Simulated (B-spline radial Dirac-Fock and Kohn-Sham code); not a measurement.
**Magnetic form factor of the 5d shell of Hs³⁷⁺**

System: hassium as Hs³⁷⁺, configuration [Xe] 4f14 5d3 (predicted ground configuration).

Input file task.json (cfg lists n, l and occupation; rrms is the nuclear radius in fm):

```json
{"items": [{
  "Z": 108,
  "q": 37,
  "cfg": [[1, 0, 2], [2, 0, 2], [2, 1, 6], [3, 0, 2], [3, 1, 6], [3, 2, 10], [4, 0, 2], [4, 1, 6], [4, 2, 10], [4, 3, 14], [5, 0, 2], [5, 1, 6], [5, 2, 3]],
  "A": 269,
  "rrms": 5.9666,
  "do": ["scatter"],
  "s": [0.0, 0.05, 0.1, 0.15, 0.2, 0.25, 0.3, 0.35, 0.4, 0.45, 0.5, 0.6, 0.7, 0.8, 0.9, 1.0, 1.1, 1.2, 1.4, 1.6, 1.8, 2.0, 2.5, 3.0, 3.5, 4.0, 5.0, 6.0],
  "pz": [0, 0.1, 0.2, 0.3, 0.4, 0.5, 0.6, 0.8, 1.0, 1.2, 1.4, 1.6, 1.8, 2.0, 2.5, 3.0, 4.0, 5.0, 7.0, 10.0, 15.0, 20.0, 30.0, 40.0, 60.0, 100.0],
  "hv_scatter": [1000, 2000, 8047.8, 17479.3, 20000, 100000, 200000, 500000]
}]}
```

Run with: `python xray_run.py task.json out`

Calculated with a radial finite-basis atomic code, using relativistic Hartree-Fock (Dirac-Fock) wave functions, averaged over the configuration. ⟨j_K⟩ is the integral of the 5d radial density with the spherical Bessel function j_K(4πsr), s = sin θ/λ.

```tsv
s (Å⁻¹)	⟨j0⟩	⟨j2⟩	⟨j4⟩
0	1.0000	0.0000	0.0000
0.05	0.9936	0.0025	0.0000
0.1	0.9748	0.0100	0.0000
0.15	0.9440	0.0222	0.0002
0.2	0.9023	0.0384	0.0005
0.25	0.8508	0.0580	0.0012
0.3	0.7913	0.0801	0.0025
0.35	0.7253	0.1038	0.0044
0.4	0.6547	0.1280	0.0072
0.45	0.5814	0.1519	0.0110
0.5	0.5073	0.1744	0.0158
0.6	0.3635	0.2123	0.0288
0.7	0.2352	0.2364	0.0458
0.8	0.1306	0.2442	0.0655
0.9	0.0535	0.2360	0.0861
1	0.0039	0.2140	0.1053
1.1	-0.0211	0.1822	0.1210
1.2	-0.0268	0.1450	0.1317
1.4	-0.0033	0.0714	0.1345
1.6	0.0328	0.0181	0.1149
```

Radial moments of the shell: ⟨r²⟩ = 0.3457, ⟨r⁴⟩ = 0.1650, ⟨r⁶⟩ = 0.09884 in powers of bohr.
